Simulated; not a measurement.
A geometry optimisation was started from the structure below. F2H4O2Si2 (intended: SMILES O[Si](F)(F)O[SiH3]), bond Si6-H9 stretched by 0.5 A.

```xyz
10

O      2.5898     0.5637    -0.1860
Si     1.0370    -0.0884     0.1433
F      0.7917    -0.0990     1.8139
F      0.9707    -1.6682    -0.4491
O     -0.1540     0.8890    -0.6286
Si    -1.6828     0.1865    -0.2625
H      3.2193    -0.0403     0.2826
H     -1.7575    -1.1860    -0.7884
H     -3.1001     1.2560    -1.1162
H     -1.9141     0.1866     1.1910
```
Charge 0, spin multiplicity 1.

### Question
Does this structure survive relaxation with PBE0/def2-TZVP, restricted, and what comes out?

### Answer
After 14 energy evaluations the energy has fallen by 54.9 kcal/mol and the intended bonds are there. Against the start: Newly counted as bonds: Si6–H9 (1.97 → 1.48 Å). The end point (Cs): very flat minimum (lowest mode 10i cm⁻¹; its symmetry is not resolved).

Final geometry:
```xyz
10

O      2.2907     0.6836    -0.2929
Si     1.1591    -0.2995     0.2993
F      1.2291    -0.3582     1.8775
F      1.3922    -1.7869    -0.1826
O     -0.2622     0.2282    -0.1792
Si    -1.8958     0.2486    -0.3226
H      3.2108     0.5045    -0.0959
H     -2.3502    -1.0073    -0.9675
H     -2.2662     1.4136    -1.1590
H     -2.5076     0.3732     1.0228
```

Bonds are judged by distance (1.2 times the sum of covalent radii, 1.32 for bridging hydrogen, 1.5 where pieces are held stiffly; atoms across a flat four-ring of two O, N, S or halogen bridges, and doubly bridged s-block atoms, are not joined).
